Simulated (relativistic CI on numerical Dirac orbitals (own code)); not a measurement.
Pa4+: 4f photoemission

Computed with this model: Dirac-Coulomb-Breit CI, orbitals from a KLI potential per configuration, a model potential for QED, valence Slater integrals scaled by 0.8, multiplet model of photoemission in the sudden approximation; configurations [Rn] 5f → [Xe] 4f13 5d10 5f 6s2 6p6; 80 K; Lorentzian 0.5 eV and Gaussian 0.6 eV FWHM. Energies are those of the free ion, without screening or charge transfer. The energies are binding energies and can lie tens of eV above those of solids. S is read from ⟨S²⟩ = S(S + 1).

Field parameters in Wybourne normalisation. The field is a parameter set, without covalency.

Computed curve for D3d, B20 = 7610, B40 = -2410, B43 = -4590, B60 = 2490, B63 = 2720, B66 = -2110 cm⁻¹, scaled to 100 at the maximum (points under 2 are left out and the grid is thinned):

(Energy (eV), Intensity): (400.7, 2.1), (400.9, 2.4), (401.1, 2.9), (401.3, 3.5), (401.5, 4.3), (401.7, 5.6), (401.9, 7.8), (402.1, 11.5), (402.3, 18.0), (402.5, 28.0), (402.8, 49.5), (403.0, 68.5), (403.2, 87.9), (403.4, 99.2), (403.6, 97.8), (403.8, 88.0), (404.0, 76.0), (404.2, 62.8), (404.4, 47.9), (404.6, 33.2), (404.8, 21.7), (405.0, 14.3), (405.2, 10.0), (405.4, 7.3), (405.6, 5.5), (405.8, 4.3), (406.0, 3.4), (406.2, 2.8), (406.4, 2.4), (406.6, 2.1), (407.7, 2.1), (407.9, 2.2), (410.9, 2.0), (411.1, 2.3), (411.3, 2.8), (411.5, 3.4), (411.7, 4.3), (411.9, 5.8), (412.1, 8.3), (412.3, 13.0), (412.5, 21.5), (412.7, 34.7), (412.9, 50.2), (413.1, 62.5), (413.3, 67.4), (413.5, 66.5), (413.7, 64.5), (413.9, 61.3), (414.1, 53.4), (414.3, 40.8), (414.6, 22.3), (414.8, 14.2), (415.0, 9.3), (415.2, 6.5), (415.4, 4.7), (415.6, 3.6), (415.8, 2.8), (416.0, 2.3), (424.0, 2.0), (424.2, 2.2)

The ground state has S = 0.50, and the centroid lies at 407.92 eV.
